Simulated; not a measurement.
`CC(C)[O][InH2]` + `NC([SiH3])S` → `CNC([SiH3])S` + `CC[O][InH2]`  (substitution at a C–C bond)

Isolated molecules relaxed with PBE0-D4/def2-TZVP; ΔE leaves out vibrations. CCSD(T)/CBS adds triple-zeta CCSD(T) − MP2 to the extrapolated MP2 energy (def2 sets, frozen cores). DFT in def2-TZVPP. B3LYP here is the variant with VWN-RPA as its local correlation; programs differ in this. Elements past krypton have def2 core potentials. For In outer-core shells are correlated without core-valence functions, which leaves a few kJ/mol of doubt a bond. Each species was taken in one conformer, which may not be the lowest.

```
             level  ΔE (kJ/mol)  difference from CCSD(T)/CBS
            PBE-D4         43.6                         -6.2
         r2SCAN-D4         47.7                         -2.1
           PBE0-D4         45.1                         -4.7
          B3LYP-D4         44.4                         -5.4
           ωB97X-V         46.2                         -3.6
           ωB97M-V         47.8                         -2.0
            B2PLYP         48.1                         -1.7
               PBE         44.6                         -5.2
            r2SCAN         48.1                         -1.7
              PBE0         46.1                         -3.7
             B3LYP         46.0                         -3.8
     HF/def2-TZVPP         48.3                         -1.5
    MP2/def2-TZVPP         51.1                          1.3
SCS-MP2/def2-TZVPP         49.3                         -0.5
   CCSD/def2-TZVPP         49.5                         -0.3
CCSD(T)/def2-TZVPP         49.3                         -0.5
     HF/def2-QZVPP         48.0                         -1.8
    MP2/def2-QZVPP         51.3                          1.5
SCS-MP2/def2-QZVPP         49.6                         -0.2
      HF/CBS(def2)         47.9                         -1.9
     MP2/CBS(def2)         51.7                          1.9
    CCSD/CBS(def2)         50.0                          0.2
       CCSD(T)/CBS         49.8                            0
```

Largest T1 diagnostic among the species: 0.016.

CCSD(T)/CBS has its own doubt, a few kJ/mol and more with outer-core shells, so smaller differences from it don't rank the levels.

Wall-clock times of runs on species here (11 to 14 atoms): PBE-D4/def2-TZVPP single point (4 runs), 3.6 to 3.8 s each on 2 to 4 threads, plus one NVIDIA H100 GPU for one of the runs; B3LYP-D4/def2-TZVPP single point (4 runs), 2.9 to 8 s each on 2 to 4 threads, plus one NVIDIA H100 GPU for one of the runs; MP2/def2-QZVPP single point (4 runs), 6 to 42 s each on 2 to 4 threads, plus one NVIDIA H100 GPU for 2 of the runs; PBE0-D4/def2-TZVP vibrational analysis (2 runs), 1.9 to 5.3 min each on 2 threads, plus one NVIDIA H100 GPU for one of the runs. They ran on various AMD EPYC and Arm Neoverse processors (where recorded). Some hosts and some GPUs were shared, so the times are rough. The program was a development build.
